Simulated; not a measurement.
All-electron atom: Bk3+ in [Hg] 5f8 6p5 6f1 (not the ground configuration). All-electron calculation, Dirac Kohn-Sham, exchange-only B88, spin-unpolarised, spherical densities, point nucleus; open shells fill j = l - 1/2 first. Program: a radial shooting solver on a logarithmic mesh with Libxc functionals.

X-ray form factor f0, the Fourier transform of the density (f0(0) = 94):

sin(theta)/lambda (1/angstrom),f0 (electrons)
0.05,92.817
0.1,89.955
0.15,86.274
0.2,82.075
0.25,77.612
0.3,73.177
0.4,65.126
0.5,58.460
0.6,52.962
0.8,44.361
1,37.893
1.25,31.654
1.5,26.639
2,19.334

Cost: the run behind this needed 0.28 s (wall time) on one thread (processor not recorded).
